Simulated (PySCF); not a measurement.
PySCF input for C₃H₁₁NSi₂, SMILES C=C([SiH3])N(C)[SiH3], HF/def2-TZVP. The structure is a stationary point at B3LYP-D3(BJ)/def2-SVP. This is a generated structure with no PubChem entry under its InChIKey; it may be hypothetical. The values are those of a single conformer.

```python
import numpy as np
from pyscf import gto, scf, dft, lo
from pyscf.data import radii

mol = gto.M(
    atom='''
    C    -1.23816761   -1.80834838   -0.07138716
    C    -0.65551796   -0.58805853    0.02851024
    Si   -1.73311644    0.77263494    0.79373895
    N     0.64439166   -0.31873941   -0.42048301
    C     1.37708983   -1.42081125   -1.02928053
    Si    1.55555838    1.14419871   -0.07028119
    H    -2.26167842   -1.95733427    0.27336529
    H    -0.73713763   -2.68312717   -0.49073958
    H    -1.98763045    1.88813473   -0.16359147
    H    -3.02788301    0.14514669    1.17277380
    H    -1.09550748    1.35142967    2.01340593
    H     0.82871426   -1.82477003   -1.89835369
    H     2.35976055   -1.07412865   -1.38122789
    H     1.54044442   -2.25188874   -0.31846104
    H     0.59810596    2.25942202    0.14005833
    H     2.43359452    1.42622326   -1.23987296
    H     2.42386297    1.01970653    1.14056022
    ''',
    basis='def2-TZVP',
    charge=0,
    spin=0,
    max_memory=1600,
    verbose=4,
)
mf = scf.RHF(mol).density_fit(auxbasis='def2-universal-jkfit')
mf.conv_tol = 1e-10
mf.max_cycle = 100
mf.kernel()
mf.analyze()

# [left out here: the lines that compute and print the populations, bond orders and multipoles]
```

Output:

```
[...]
pop of  0 C 5s            0.00012
pop of  0 C 2px           1.09968
pop of  0 C 2py           1.05861
pop of  0 C 2pz           1.11791
pop of  0 C 3px           0.00482
pop of  0 C 3py           0.00498
pop of  0 C 3pz           0.01452
pop of  0 C 4px           0.00046
pop of  0 C 4py           0.00079
pop of  0 C 4pz           0.00068
pop of  0 C 3dxy          0.00243
pop of  0 C 3dyz          0.00192
pop of  0 C 3dz^2         0.00166
pop of  0 C 3dxz          0.00142
pop of  0 C 3dx2-y2       0.00193
pop of  0 C 4dxy          0.00031
pop of  0 C 4dyz          0.00016
pop of  0 C 4dz^2         0.00005
pop of  0 C 4dxz          0.00008
pop of  0 C 4dx2-y2       0.00043
pop of  0 C 4f-3          0.00018
pop of  0 C 4f-2          0.00022
pop of  0 C 4f-1          0.00027
pop of  0 C 4f+0          0.00033
pop of  0 C 4f+1          0.00020
pop of  0 C 4f+2          0.00027
pop of  0 C 4f+3          0.00078
pop of  1 C 1s            1.99999
pop of  1 C 2s            1.01586
pop of  1 C 3s            0.00277
pop of  1 C 4s            0.00189
pop of  1 C 5s            0.00029
pop of  1 C 2px           0.94163
pop of  1 C 2py           1.13806
pop of  1 C 2pz           0.96740
pop of  1 C 3px           0.00280
pop of  1 C 3py           0.00244
pop of  1 C 3pz           0.00382
pop of  1 C 4px           0.00112
pop of  1 C 4py           0.00161
pop of  1 C 4pz           0.00069
pop of  1 C 3dxy          0.00260
pop of  1 C 3dyz          0.00368
pop of  1 C 3dz^2         0.00217
pop of  1 C 3dxz          0.00432
pop of  1 C 3dx2-y2       0.00297
pop of  1 C 4dxy          0.00047
pop of  1 C 4dyz          0.00023
pop of  1 C 4dz^2         0.00025
pop of  1 C 4dxz          0.00033
pop of  1 C 4dx2-y2       0.00064
pop of  1 C 4f-3          0.00023
pop of  1 C 4f-2          0.00042
pop of  1 C 4f-1          0.00028
pop of  1 C 4f+0          0.00047
pop of  1 C 4f+1          0.00033
pop of  1 C 4f+2          0.00020
pop of  1 C 4f+3          0.00071
pop of  2 Si 1s           2.00000
pop of  2 Si 2s           1.99991
pop of  2 Si 3s           1.01826
pop of  2 Si 4s           0.00290
pop of  2 Si 5s           0.00005
pop of  2 Si 2px          1.99999
pop of  2 Si 2py          1.99999
pop of  2 Si 2pz          2.00000
pop of  2 Si 3px          0.75370
pop of  2 Si 3py          0.72752
pop of  2 Si 3pz          0.77185
pop of  2 Si 4px          0.00734
pop of  2 Si 4py          0.00870
pop of  2 Si 4pz          0.00936
pop of  2 Si 5px          0.00066
pop of  2 Si 5py          0.00072
pop of  2 Si 5pz          0.00040
pop of  2 Si 6px          0.00000
pop of  2 Si 6py          0.00000
pop of  2 Si 6pz          0.00000
pop of  2 Si 3dxy         0.01076
pop of  2 Si 3dyz         0.01402
pop of  2 Si 3dz^2        0.00564
pop of  2 Si 3dxz         0.00780
pop of  2 Si 3dx2-y2      0.00383
pop of  2 Si 4dxy         0.00198
pop of  2 Si 4dyz         0.00228
pop of  2 Si 4dz^2        0.00104
pop of  2 Si 4dxz         0.00150
pop of  2 Si 4dx2-y2      0.00204
pop of  2 Si 4f-3         0.00051
pop of  2 Si 4f-2         0.00086
pop of  2 Si 4f-1         0.00059
pop of  2 Si 4f+0         0.00017
pop of  2 Si 4f+1         0.00041
pop of  2 Si 4f+2         0.00079
pop of  2 Si 4f+3         0.00021
pop of  3 N 1s            1.99999
pop of  3 N 2s            1.26825
pop of  3 N 3s            0.00191
pop of  3 N 4s            0.00187
pop of  3 N 5s            0.00013
pop of  3 N 2px           1.23032
pop of  3 N 2py           1.33704
pop of  3 N 2pz           1.58699
pop of  3 N 3px           0.00267
pop of  3 N 3py           0.00332
pop of  3 N 3pz           0.01336
pop of  3 N 4px           0.00119
pop of  3 N 4py           0.00248
pop of  3 N 4pz           0.00086
pop of  3 N 3dxy          0.00187
pop of  3 N 3dyz          0.00123
pop of  3 N 3dz^2         0.00137
pop of  3 N 3dxz          0.00127
pop of  3 N 3dx2-y2       0.00103
pop of  3 N 4dxy          0.00042
pop of  3 N 4dyz          0.00039
pop of  3 N 4dz^2         0.00026
pop of  3 N 4dxz          0.00012
pop of  3 N 4dx2-y2       0.00031
pop of  3 N 4f-3          0.00009
pop of  3 N 4f-2          0.00032
pop of  3 N 4f-1          0.00026
pop of  3 N 4f+0          0.00030
pop of  3 N 4f+1          0.00027
pop of  3 N 4f+2          0.00022
pop of  3 N 4f+3          0.00047
pop of  4 C 1s            1.99999
pop of  4 C 2s            1.01786
pop of  4 C 3s            0.00229
pop of  4 C 4s            0.00115
pop of  4 C 5s            0.00005
pop of  4 C 2px           1.05140
pop of  4 C 2py           0.98524
pop of  4 C 2pz           1.07230
pop of  4 C 3px           0.00293
pop of  4 C 3py           0.00285
pop of  4 C 3pz           0.00292
pop of  4 C 4px           0.00047
pop of  4 C 4py           0.00036
pop of  4 C 4pz           0.00060
pop of  4 C 3dxy          0.00260
pop of  4 C 3dyz          0.00378
pop of  4 C 3dz^2         0.00202
pop of  4 C 3dxz          0.00198
pop of  4 C 3dx2-y2       0.00133
pop of  4 C 4dxy          0.00019
pop of  4 C 4dyz          0.00020
pop of  4 C 4dz^2         0.00007
pop of  4 C 4dxz          0.00029
pop of  4 C 4dx2-y2       0.00033
pop of  4 C 4f-3          0.00020
pop of  4 C 4f-2          0.00074
pop of  4 C 4f-1          0.00037
pop of  4 C 4f+0          0.00007
pop of  4 C 4f+1          0.00020
pop of  4 C 4f+2          0.00062
pop of  4 C 4f+3          0.00013
pop of  5 Si 1s           2.00000
pop of  5 Si 2s           1.99991
pop of  5 Si 3s           0.99043
pop of  5 Si 4s           0.00306
pop of  5 Si 5s           0.00006
pop of  5 Si 2px          1.99999
pop of  5 Si 2py          1.99999
pop of  5 Si 2pz          2.00000
pop of  5 Si 3px          0.73617
pop of  5 Si 3py          0.59474
pop of  5 Si 3pz          0.79278
pop of  5 Si 4px          0.00838
pop of  5 Si 4py          0.00911
pop of  5 Si 4pz          0.00979
pop of  5 Si 5px          0.00055
pop of  5 Si 5py          0.00105
pop of  5 Si 5pz          0.00065
pop of  5 Si 6px          0.00001
pop of  5 Si 6py          0.00001
pop of  5 Si 6pz          0.00001
pop of  5 Si 3dxy         0.01328
pop of  5 Si 3dyz         0.00871
pop of  5 Si 3dz^2        0.01057
pop of  5 Si 3dxz         0.01823
pop of  5 Si 3dx2-y2      0.00606
pop of  5 Si 4dxy         0.00273
pop of  5 Si 4dyz         0.00066
pop of  5 Si 4dz^2        0.00121
pop of  5 Si 4dxz         0.00287
pop of  5 Si 4dx2-y2      0.00143
pop of  5 Si 4f-3         0.00013
pop of  5 Si 4f-2         0.00078
pop of  5 Si 4f-1         0.00018
pop of  5 Si 4f+0         0.00020
pop of  5 Si 4f+1         0.00130
pop of  5 Si 4f+2         0.00028
pop of  5 Si 4f+3         0.00061
pop of  6 H 1s            0.88209
pop of  6 H 2s            0.00502
pop of  6 H 3s            0.00196
pop of  6 H 2px           0.00118
pop of  6 H 2py           0.00016
pop of  6 H 2pz           0.00035
pop of  7 H 1s            0.88918
pop of  7 H 2s            0.00480
pop of  7 H 3s            0.00187
pop of  7 H 2px           0.00027
pop of  7 H 2py           0.00098
pop of  7 H 2pz           0.00036
pop of  8 H 1s            1.13201
pop of  8 H 2s            0.00291
pop of  8 H 3s            0.00119
pop of  8 H 2px           0.00027
pop of  8 H 2py           0.00298
pop of  8 H 2pz           0.00228
pop of  9 H 1s            1.12552
pop of  9 H 2s            0.00283
pop of  9 H 3s            0.00077
pop of  9 H 2px           0.00381
pop of  9 H 2py           0.00094
pop of  9 H 2pz           0.00040
pop of  10 H 1s           1.13517
pop of  10 H 2s           0.00282
pop of  10 H 3s           0.00123
pop of  10 H 2px          0.00100
pop of  10 H 2py          0.00085
pop of  10 H 2pz          0.00363
pop of  11 H 1s           0.89604
pop of  11 H 2s           0.00470
pop of  11 H 3s           0.00210
pop of  11 H 2px          0.00044
pop of  11 H 2py          0.00020
pop of  11 H 2pz          0.00090
pop of  12 H 1s           0.89705
pop of  12 H 2s           0.00475
pop of  12 H 3s           0.00183
pop of  12 H 2px          0.00118
pop of  12 H 2py          0.00008
pop of  12 H 2pz          0.00028
pop of  13 H 1s           0.90429
pop of  13 H 2s           0.00467
pop of  13 H 3s           0.00209
pop of  13 H 2px          0.00008
pop of  13 H 2py          0.00083
pop of  13 H 2pz          0.00071
pop of  14 H 1s           1.13009
pop of  14 H 2s           0.00339
pop of  14 H 3s           0.00110
pop of  14 H 2px          0.00212
pop of  14 H 2py          0.00350
pop of  14 H 2pz          0.00020
pop of  15 H 1s           1.13708
pop of  15 H 2s           0.00295
pop of  15 H 3s           0.00118
pop of  15 H 2px          0.00195
pop of  15 H 2py          0.00034
pop of  15 H 2pz          0.00352
pop of  16 H 1s           1.14889
pop of  16 H 2s           0.00323
pop of  16 H 3s           0.00197
pop of  16 H 2px          0.00202
pop of  16 H 2py          0.00027
pop of  16 H 2pz          0.00405
 [note: PySCF takes these on meta-Lowdin orbitals]
 ** Mulliken atomic charges  **
charge of    0C =     -0.33264
charge of    1C =     -0.10066
charge of    2Si =      0.64422
charge of    3N =     -0.46058
charge of    4C =     -0.15552
charge of    5Si =      0.78409
charge of    6H =      0.10924
charge of    7H =      0.10254
charge of    8H =     -0.14165
charge of    9H =     -0.13427
charge of   10H =     -0.14470
charge of   11H =      0.09561
charge of   12H =      0.09482
charge of   13H =      0.08732
charge of   14H =     -0.14038
charge of   15H =     -0.14702
charge of   16H =     -0.16042
Dipole moment(X, Y, Z, Debye):  1.00519, -0.37461, -0.48030
Mulliken charges [-0.3476 -0.0672  0.3083 -0.3123 -0.2589  0.3628  0.1342  0.1243 -0.0473
 -0.0604 -0.0474  0.1215  0.1236  0.1181 -0.0382 -0.0558 -0.0577] spin [0. 0. 0. 0. 0. 0. 0. 0. 0. 0. 0. 0. 0. 0. 0. 0. 0.]
lowdin charges [-0.2578 -0.3497  0.344  -0.0049 -0.2861  0.2907  0.1204  0.1146 -0.0522
 -0.0454 -0.0511  0.1109  0.1128  0.1072 -0.0384 -0.0535 -0.0615] spin [0. 0. 0. 0. 0. 0. 0. 0. 0. 0. 0. 0. 0. 0. 0. 0. 0.]
meta_lowdin charges [-0.3326 -0.1007  0.6442 -0.4606 -0.1555  0.7841  0.1092  0.1025 -0.1416
 -0.1343 -0.1447  0.0956  0.0948  0.0873 -0.1404 -0.147  -0.1604] spin [0. 0. 0. 0. 0. 0. 0. 0. 0. 0. 0. 0. 0. 0. 0. 0. 0.]
IAO charges [-0.3875 -0.1414  0.8016 -0.5448 -0.2254  0.9525  0.1374  0.1288 -0.1771
 -0.1665 -0.18    0.1227  0.123   0.1135 -0.1759 -0.1821 -0.1988] spin [0. 0. 0. 0. 0. 0. 0. 0. 0. 0. 0. 0. 0. 0. 0. 0. 0.]
bond order C1-C2: Mayer 1.796, Wiberg (Lowdin) 2.025
bond order C1-Si3: Mayer 0.057, Wiberg (Lowdin) 0.268
bond order C2-Si3: Mayer 0.952, Wiberg (Lowdin) 1.021
bond order C1-N4: Mayer 0.005, Wiberg (Lowdin) 0.196
bond order C2-N4: Mayer 1.085, Wiberg (Lowdin) 1.405
bond order Si3-N4: Mayer 0.001, Wiberg (Lowdin) 0.106
bond order C2-C5: Mayer 0.012, Wiberg (Lowdin) 0.173
bond order N4-C5: Mayer 0.911, Wiberg (Lowdin) 1.287
bond order C2-Si6: Mayer 0.008, Wiberg (Lowdin) 0.174
bond order N4-Si6: Mayer 1.058, Wiberg (Lowdin) 1.221
bond order C5-Si6: Mayer 0.024, Wiberg (Lowdin) 0.184
bond order C1-H7: Mayer 0.976, Wiberg (Lowdin) 0.887
bond order C2-H7: Mayer -0.009, Wiberg (Lowdin) 0.113
bond order C1-H8: Mayer 0.969, Wiberg (Lowdin) 0.889
bond order C2-H8: Mayer -0.002, Wiberg (Lowdin) 0.105
bond order Si3-H9: Mayer 0.969, Wiberg (Lowdin) 0.952
bond order Si3-H10: Mayer 0.973, Wiberg (Lowdin) 0.939
bond order Si3-H11: Mayer 0.966, Wiberg (Lowdin) 0.946
bond order C5-H12: Mayer 0.983, Wiberg (Lowdin) 0.918
bond order C5-H13: Mayer 0.979, Wiberg (Lowdin) 0.908
bond order C5-H14: Mayer 0.983, Wiberg (Lowdin) 0.922
bond order Si6-H15: Mayer 0.969, Wiberg (Lowdin) 0.924
bond order Si6-H16: Mayer 0.970, Wiberg (Lowdin) 0.951
bond order Si6-H17: Mayer 0.963, Wiberg (Lowdin) 0.964
dipole / D [ 1.0052 -0.3746 -0.4803] traceless quadrupole (Buckingham) / D A [[ 0.8567 -1.201  -2.3285]
 [-1.201   1.7581  2.0426]
 [-2.3285  2.0426 -2.6148]]
ESP charges [-0.6464  0.0957  0.225   0.0054 -0.5342  0.316   0.221   0.226  -0.0719
 -0.056  -0.0664  0.1645  0.1832  0.1692 -0.0643 -0.0831 -0.0836]
```

The run converged.

Cost: very roughly 7 core-seconds.
